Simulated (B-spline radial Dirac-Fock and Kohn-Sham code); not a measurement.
## Ionisation of each subshell: Es⁺

System: einsteinium as Es⁺, [Rn] 5f11 7s1; nuclear rms radius 5.8505 fm (A = 252).

Input file task.json (cfg lists n, l and occupation; rrms is the nuclear radius in fm):

```json
{"items": [{
  "Z": 99,
  "q": 1,
  "cfg": [[1, 0, 2], [2, 0, 2], [2, 1, 6], [3, 0, 2], [3, 1, 6], [3, 2, 10], [4, 0, 2], [4, 1, 6], [4, 2, 10], [4, 3, 14], [5, 0, 2], [5, 1, 6], [5, 2, 10], [5, 3, 11], [6, 0, 2], [6, 1, 6], [7, 0, 1]],
  "A": 252,
  "rrms": 5.8505,
  "do": ["binding"]
}]}
```

Command: `python xray_run.py task.json out`

Level of theory: multi-electron Dirac-Fock with separately optimised hole states, Breit and Lamb-shift corrections added in first order; an atomic code on a B-spline grid. Correlation and solid-state effects are left out. Energies are counted from the vacuum level. Subshells whose hole state is unreliable or did not converge are left out.

All terms are in eV, carry their sign (relaxation lowers the binding energy) and add up to the binding energy; ⟨r⟩ is the mean radius of the orbital in the initial state.

```tsv
subshell	−ε (Koopmans)	relaxation	Breit	QED	binding energy	⟨r⟩ (bohr)
K	139474.8	-114.64	-622.25	-333.72	138404.2	0.012
L1	27011.9	-69.75	-80.39	-58.04	26803.8	0.050
L2	26092.2	-76.15	-133.29	-6.80	25876.0	0.040
L3	20537.6	-68.45	-66.63	-8.08	?	0.052
M1	7071.5	-41.32	-16.45	-13.61	7000.1	0.131
M2	6651.0	-43.13	-27.60	-2.02	6578.2	0.123
M3	5334.9	-38.85	-12.89	-2.25	5280.9	0.143
M4	4684.5	-42.87	-11.87	0.87	4630.6	0.123
M5	4431.4	-41.52	-7.88	0.27	4382.3	0.129
N1	1929.2	-21.30	-3.97	-3.72	1900.2	0.284
N2	1733.8	-21.56	-6.77	-0.47	1705.0	0.281
N3	1374.1	-19.27	-2.70	-0.55	1351.5	0.318
N4	1066.3	-19.73	-2.13	0.26	1044.7	0.312
N5	1001.7	-19.08	-1.14	0.11	981.6	0.323
O1	462.5	-10.06	-0.95	-0.97	450.5	0.583
O2	380.4	-9.68	-1.58	-0.10	369.0	0.602
O3	288.9	-8.24	-0.52	-0.12	280.1	0.679
O4	166.5	-7.26	-0.30	0.07	159.0	0.747
O5	152.5	-6.80	-0.09	0.04	145.6	0.775
O6,7	18.22	-3.90	0.10	0.04	14.47	1.150
P2	49.36	-2.09	-0.25	-0.01	47.01	1.438
P3	34.02	-1.37	-0.06	-0.01	32.59	1.712
Q1	11.47	-0.05	-0.01	-0.02	11.38	3.748
```

Q: Which binding energy belongs in the row of L3?

A: 20394.4 eV, the sum of the terms in that row (to rounding).

For the deepest level, K (1s), the Breit terms make up -0.450 % of the binding energy, QED -0.241 % and orbital relaxation -0.083 %.

Spin-orbit splittings: 2p 5481.6 eV, 3p 1297.4 eV, 3d 248.4 eV, 4p 353.5 eV, 4d 63.13 eV, 5p 88.94 eV, 5d 13.39 eV.

Going to the tabulated ground configuration of the next ion removes an electron from Q1 (7s), computed at 11.38 eV. NIST lists 12.2 ± 0.4 eV as the ionisation energy of this species (semi-empirical), +0.82 eV from the computed value. Where a p, d or f shell is open in either ion the computed value averages over both j values and all terms, while the table refers to the lowest levels; that difference holds spin-orbit splitting (largest in heavy or highly charged ions), term energies where several electrons share open shells, and correlation, and it can reach 10 % or more.
